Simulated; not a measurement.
Ideal-gas functions of CH3Cl2ISi, SMILES `ClC[SiH](Cl)I` at 600 K and 1 bar, from a frequency run at PBE0-D4/def2-TZVP.

Molar mass 240.93 g/mol, point group C1 (symmetry number 1), electronic degeneracy 1, moments of inertia 412.964, 549.874, 930.736 u Å². Harmonic wavenumbers (cm⁻¹, unscaled): 57, 98, 128, 193, 225, 361, 556, 658, 689, 770, 795, 832, 1116, 1191, 1422, 2275, 3087, 3156.

Use S(trans) = R[1.5 ln M + 2.5 ln T − 1.1517]; rotational temperatures θ = 24.2544 K / I; S(rot) = R[ln(√π/σ · √(T³/θAθBθC)) + 1.5]; for each mode x = 1.438777 ν̃/T, S = R[x/(eˣ − 1) − ln(1 − e⁻ˣ)] and H = RT x/(eˣ − 1); 1 cm⁻¹ = 0.0119627 kJ/mol; R = 8.31446 J/(mol·K).

By hand: the entropy, in J/(mol·K).

Translation 191.8. Rotation: θ = 0.0587, 0.0441, 0.0261 K, giving 136.9. Vibration, mode by mode: 24.87, 20.37, 18.17, 14.79, 13.54, 9.77, 6.51, 5.33, 5.03, 4.30, 4.10, 3.83, 2.24, 1.94, 1.25, 0.23, 0.04, 0.04, in all 136.4. Electronic 0.0. Sum 465.1 J/(mol·K).

By hand: H − E and G − E in kJ/mol, counted from the electronic energy.

Zero-point energy ½ × 17609 × 0.0119627 = 105.3; thermal vibration 38.1; translation, rotation and pV give 4 RT = 20.0. H − E = 163.4 kJ/mol, and G − E = 163.4 − 600 × 465.1/1000 = -115.7 kJ/mol.

Vibration gives 29 % of the entropy, 63.4 J/(mol·K) of it from the modes under 150 cm⁻¹: soft modes count most, and the harmonic formula is weakest for them. The sum counts one conformer and one mirror image; others add a mixing term.

Wall-clock times of runs on this molecule (8 atoms): PBE0-D4/def2-TZVP relaxation, 37 s; PBE0-D4/def2-TZVP vibrational analysis, 2.9 min. They ran on 4 threads (processor not recorded). The program was a development build.
